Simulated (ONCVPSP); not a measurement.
# Pseudopotential generation for W (Z = 74): ONCV, PBE, scalar-relativistic.

Input for ONCVPSP 4.0.1:

```
# ATOM AND REFERENCE CONFIGURATION
# atsym  z   nc   nv     iexc    psfile
  W 74.00   12    2        4      upf
#
#   n    l    f
    1    0    2.00
    2    0    2.00
    2    1    6.00
    3    0    2.00
    3    1    6.00
    3    2   10.00
    4    0    2.00
    4    1    6.00
    4    2   10.00
    4    3   14.00
    5    0    2.00
    5    1    6.00
    5    2    4.00
    6    0    2.00
#
# PSEUDOPOTENTIAL AND OPTIMIZATION
# lmax
    2
#
#   l,   rc,      ep,       ncon, nbas, qcut
    0    2.85    0.00    4    7    1.80
    1    3.05    0.05    4    9    2.80
    2    1.85    0.00    4    9    5.40
#
# LOCAL POTENTIAL
# lloc, lpopt,  rc(5),   dvloc0
    4    4    1.70    3.00
#
# VANDERBILT-KLEINMAN-BYLANDER PROJECTORs
# l, nproj, debl
    0    1    2.20
    1    3    1.70
    2    3    3.90
#
# MODEL CORE CHARGE
# icmod, fcfact, rcfact
    3    3.00    1.55
#
# LOG DERIVATIVE ANALYSIS
# epsh1, epsh2, depsh
   -2.00    5.00    0.02
#
# OUTPUT GRID
# rlmax, drl
    6.00    0.01
#
# TEST CONFIGURATIONS
# ncnf
    4
# nvcnf
#   n    l    f
    2
    5    2    4.00
    6    0    1.00
#
    2
    5    2    4.00
    6    0    0.00
#
    2
    5    2    3.00
    6    0    0.00
#
    2
    5    2    4.50
    6    0    1.50
#
```

Command:

```bash
oncvpsp.x < W.dat > W.out
```

Output (shortened: citation, most of the input echo, consistency checks and plot data are left out):

```
ONCVPSP  (Optimized Norm-Conservinng Vanderbilt PSeudopotential)
scalar-relativistic version 4.0.1

#   n    l    f        energy (Ha)
    1    0    2.00    -2.5540165E+03
    2    0    2.00    -4.4081250E+02
    2    1    6.00    -3.8546869E+02
    3    0    2.00    -1.0152223E+02
    3    1    6.00    -8.5135760E+01
    3    2   10.00    -6.6302367E+01
    4    0    2.00    -2.0944040E+01
    4    1    6.00    -1.5570103E+01
    4    2   10.00    -8.7621447E+00
    4    3   14.00    -1.2203271E+00
    5    0    2.00    -2.9058909E+00
    5    1    6.00    -1.5876493E+00
    5    2    4.00    -1.6464925E-01
    6    0    2.00    -2.0995059E-01

Reference configufation results
  iterations    36
  all-electron total energy (Ha)   -1.61425134D+04

Begin loop to  construct optimized pseudo wave functions
and semi-local pseudopoentials for all angular momenta

Calculating optimized projector #   1

 for l=   0

    Fraction of norm inside rc  0.441568
    Optimizing pswf for qcut=   1.80 a_B^-1,  ecut=   1.62 Ha
    Residual kinetic energy error=  1.31D-02 Ha

    Energy error per electron        Cutoff
         Ha          eV             Ha
         0.01000     0.27211        1.78
         0.00100     0.02721       10.77
         0.00010     0.00272       14.28
         0.00001     0.00027       17.50

WARNING wellstate: moderately localized bound state found for n= 6 l=  1
WARNING scattering state with energy  0.05000000
WARNING will be used for the first projector

   Wellstate for l =  1  n =  6
     eigenvalue =   0.0500
     asymptotic potential =   0.5500
     half-point radius =  4.7754

   Wellstate for l =  1  n =  8
     eigenvalue =   1.7500
     asymptotic potential =   2.2500
     half-point radius =  5.1975

   Wellstate for l =  1  n =  9
     eigenvalue =   3.4500
     asymptotic potential =   3.9500
     half-point radius =  4.8747

Calculating optimized projector #   1

 for l=   1

    Fraction of norm inside rc  0.401167
    Optimizing pswf for qcut=   2.79 a_B^-1,  ecut=   3.90 Ha
    Residual kinetic energy error=  4.41D-05 Ha

    Energy error per electron        Cutoff
         Ha          eV             Ha
         0.01000     0.27211        1.36
         0.00100     0.02721        2.61
         0.00010     0.00272        3.69
         0.00001     0.00027        9.87

Calculating optimized projector #   2

 for l=   1

    Fraction of norm inside rc  0.189669
    Optimizing pswf for qcut=   2.79 a_B^-1,  ecut=   3.90 Ha
    Residual kinetic energy error=  1.61D-02 Ha

    Energy error per electron        Cutoff
         Ha          eV             Ha
         0.01000     0.27211        4.02
         0.00100     0.02721        6.90
         0.00010     0.00272       16.77
         0.00001     0.00027       28.71

Calculating optimized projector #   3

 for l=   1

    Fraction of norm inside rc  0.207986
    Optimizing pswf for qcut=   2.79 a_B^-1,  ecut=   3.90 Ha
    Residual kinetic energy error=  1.66D-01 Ha

    Energy error per electron        Cutoff
         Ha          eV             Ha
         0.01000     0.27211        9.66
         0.00100     0.02721       41.05
         0.00010     0.00272       47.83
         0.00001     0.00027       59.49

   Wellstate for l =  2  n =  7
     eigenvalue =   3.7354
     asymptotic potential =   4.2354
     half-point radius =  3.0205

   Wellstate for l =  2  n =  8
     eigenvalue =   7.6354
     asymptotic potential =   8.1354
     half-point radius =  2.8722

Calculating optimized projector #   1

 for l=   2

    Fraction of norm inside rc  0.490342
    Optimizing pswf for qcut=   5.41 a_B^-1,  ecut=  14.63 Ha
    Residual kinetic energy error=  3.58D-04 Ha

    Energy error per electron        Cutoff
         Ha          eV             Ha
         0.01000     0.27211       10.25
         0.00100     0.02721       13.34
         0.00010     0.00272       23.15
         0.00001     0.00027       82.19

Calculating optimized projector #   2

 for l=   2

    Fraction of norm inside rc  0.155288
    Optimizing pswf for qcut=   5.41 a_B^-1,  ecut=  14.63 Ha
    Residual kinetic energy error=  3.65D-03 Ha

    Energy error per electron        Cutoff
         Ha          eV             Ha
         0.01000     0.27211       12.93
         0.00100     0.02721       17.61
         0.00010     0.00272       42.37
         0.00001     0.00027      100.32

Calculating optimized projector #   3

 for l=   2

    Fraction of norm inside rc  0.147322
    Optimizing pswf for qcut=   5.41 a_B^-1,  ecut=  14.63 Ha
    Residual kinetic energy error=  3.83D-02 Ha

    Energy error per electron        Cutoff
         Ha          eV             Ha
         0.01000     0.27211       15.81
         0.00100     0.02721       17.89
         0.00010     0.00272       65.64
         0.00001     0.00027      134.12

Construct Vanderbilt / Kleinmman-Bylander projectors

B matrix Hermiticity error, ll=   1
   1   2   -8.8012E-05
   1   3    1.2042E-04
   2   3    1.1544E-04

  Orthonormal projector coefficients  4.7176E+00  1.6770E+00  2.4515E-01

B matrix Hermiticity error, ll=   2
   1   2   -3.8443E-04
   1   3    4.8118E-04
   2   3    4.7139E-04

  Orthonormal projector coefficients -6.1814E+00 -2.3953E+00 -5.4869E-01

Model core correction analysis
  based on d2Exc/dn_idn_j

d2excae - all-electron derivatives

   -1.789952D-02   -1.296839D-02
   -1.296653D-02   -2.405101D-02

d2excps - pseudofunction derivatives with no core correction

   -3.269064D-02   -1.568754D-02
   -1.568553D-02   -2.466746D-02

rms 2nd derivative error    7.647614E-03

rmatch, rhocmatch    1.8068    0.7395

Teter function model core charge with specified parameters

d2excps - pseudofunction derivatives with core correction

   -2.211892D-02   -1.256523D-02
   -1.256387D-02   -2.175482D-02

rms 2nd derivative error    2.418705E-03

Pseudoatom total energy   -7.513778

Diagnostic tests using Vanderbilt-Kleinman-Bylander pseudopotentials
  1 or more projectors used as specified by nproj input data

   l    rcore       rmatch      e in        delta e   norm test  slope test

   0   2.8639440   2.9508996  -0.2099506  -0.0000005   0.9999997   1.0000071

   1   3.0587382   3.1516082   0.0500000   0.0000007   1.0000532   1.0000532
   1   3.0587382   3.1516082   1.7500000   0.0000105   1.0001680   1.0001680
   1   3.0587382   3.1516082   3.4500000   0.0000295   1.0002335   1.0002335

   2   1.8505973   1.9067855  -0.1646492  -0.0000027   1.0000659   1.0000497
   2   1.8505973   1.9067855   3.7353508   0.0000493   1.0003536   1.0003536
   2   1.8505973   1.9067855   7.6353508  -0.0001539   1.0006001   1.0006001

 Testing for bound ghosts
   n   l    E NL Schr. Eq   E Basis Diag.   E Cutoff

   1   0       -0.209951       -0.209098     15.28

   2   1       -0.050042       -0.041815     53.25

   3   2       -0.164652       -0.158887    161.67

 Testing for highly-localized positive-energy ghosts
       l    <radius>/rc     E Basis Diag.   E Cutoff

       0        0.779425        0.359858     15.28  WARNING - GHOST(+)

       1        0.812836        4.490479     53.25  WARNING - GHOST(+)

Test configuration 0

   n   l     f        eae           eps        diff
   1   0  2.0000-2554.01648257
   2   0  2.0000 -440.81249975
   2   1  6.0000 -385.46869021
   3   0  2.0000 -101.52222840
   3   1  6.0000  -85.13576036
   3   2 10.0000  -66.30236720
   4   0  2.0000  -20.94403960
   4   1  6.0000  -15.57010256
   4   2 10.0000   -8.76214472
   4   3 14.0000   -1.22032709
   5   0  2.0000   -2.90589091
   5   1  6.0000   -1.58764932
   5   2  4.0000   -0.16464925   -0.16465199   -2.74D-06
   6   0  2.0000   -0.20995059   -0.20995112   -5.38D-07

    Total energies and differences
      AE_ref= -1.61425134D+04  AE_tst= -1.61425134D+04  dif=  0.00D+00
      PS_ref= -7.51377766D+00  PS_tst= -7.51377766D+00  dif= -8.88D-16
      PSP excitation error=  8.88D-16

Test configuration 1

   n   l     f        eae           eps        diff
   1   0  2.0000-2554.29339267
   2   0  2.0000 -441.08744223
   2   1  6.0000 -385.74369191
   3   0  2.0000 -101.79738334
   3   1  6.0000  -85.41091876
   3   2 10.0000  -66.57739252
   4   0  2.0000  -21.21929772
   4   1  6.0000  -15.84531711
   4   2 10.0000   -9.03722917
   4   3 14.0000   -1.49534176
   5   0  2.0000   -3.18114191
   5   1  6.0000   -1.86379527
   5   2  4.0000   -0.43098130   -0.43220634   -1.23D-03
   6   0  1.0000   -0.44766545   -0.45035473   -2.69D-03

    Total energies and differences
      AE_ref= -1.61425134D+04  AE_tst= -1.61421869D+04  dif=  3.26D-01
      PS_ref= -7.51377766D+00  PS_tst= -7.18612698D+00  dif=  3.28D-01
      PSP excitation error= -1.19D-03

Test configuration 2

   n   l     f        eae           eps        diff
   1   0  2.0000-2554.61257383
   2   0  2.0000 -441.40399517
   2   1  6.0000 -386.06033646
   3   0  2.0000 -102.11383988
   3   1  6.0000  -85.72738216
   3   2 10.0000  -66.89373317
   4   0  2.0000  -21.53583630
   4   1  6.0000  -16.16181158
   4   2 10.0000   -9.35356450
   4   3 14.0000   -1.81143461
   5   0  2.0000   -3.49679521
   5   1  6.0000   -2.17922323
   5   2  4.0000   -0.73062511   -0.73677648   -6.15D-03

    Total energies and differences
      AE_ref= -1.61425134D+04  AE_tst= -1.61416107D+04  dif=  9.03D-01
      PS_ref= -7.51377766D+00  PS_tst= -6.60407398D+00  dif=  9.10D-01
      PSP excitation error= -7.02D-03

Test configuration 3

   n   l     f        eae           eps        diff
   1   0  2.0000-2555.09139038
   2   0  2.0000 -441.88462466
   2   1  6.0000 -386.54100199
   3   0  2.0000 -102.59157382
   3   1  6.0000  -86.20512918
   3   2 10.0000  -67.37199265
   4   0  2.0000  -22.01305344
   4   1  6.0000  -16.63916079
   4   2 10.0000   -9.83111873
   4   3 14.0000   -2.28795387
   5   0  2.0000   -3.96754052
   5   1  6.0000   -2.63955155
   5   2  3.0000   -1.14320517   -1.15827444   -1.51D-02

    Total energies and differences
      AE_ref= -1.61425134D+04  AE_tst= -1.61406779D+04  dif=  1.84D+00
      PS_ref= -7.51377766D+00  PS_tst= -5.66091675D+00  dif=  1.85D+00
      PSP excitation error= -1.74D-02

Test configuration 4

   n   l     f        eae           eps        diff
   1   0  2.0000-2553.97984504
   2   0  2.0000 -440.77405068
   2   1  6.0000 -385.43029219
   3   0  2.0000 -101.48426060
   3   1  6.0000  -85.09779418
   3   2 10.0000  -66.26423590
   4   0  2.0000  -20.90610636
   4   1  6.0000  -15.53210212
   4   2 10.0000   -8.72399297
   4   3 14.0000   -1.18222121
   5   0  2.0000   -2.86852203
   5   1  6.0000   -1.55298896
   5   2  4.5000   -0.14201051   -0.14198740    2.31D-05
   6   0  1.5000   -0.19894580   -0.19952388   -5.78D-04

    Total energies and differences
      AE_ref= -1.61425134D+04  AE_tst= -1.61424878D+04  dif=  2.55D-02
      PS_ref= -7.51377766D+00  PS_tst= -7.48801972D+00  dif=  2.58D-02
      PSP excitation error= -2.17D-04
```

The run took about 7.9 s on one core of a shared server CPU.
